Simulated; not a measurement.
Harmonic frequencies (cm⁻¹) at PBE0-D4/def2-TZVP from the program: 211, 342, 353, 499, 511, 878, 893, 2659, 2661.

Each molecule was computed in one conformer, which needn't be the lowest.

**Question.** Which molecule is it?
A. `N=C(F)F`
B. `SSS`
C. `BrB1CN1`
D. `[SiH2]1[SiH2]S1`

**Answer.** B.

Wall-clock times of runs on species here: PBE0-D4/def2-TZVP vibrational analysis (4 runs), 34 s to 1.7 min each. They ran on 2 threads of various Arm Neoverse and Intel Xeon processors. Shared hosts; development build.
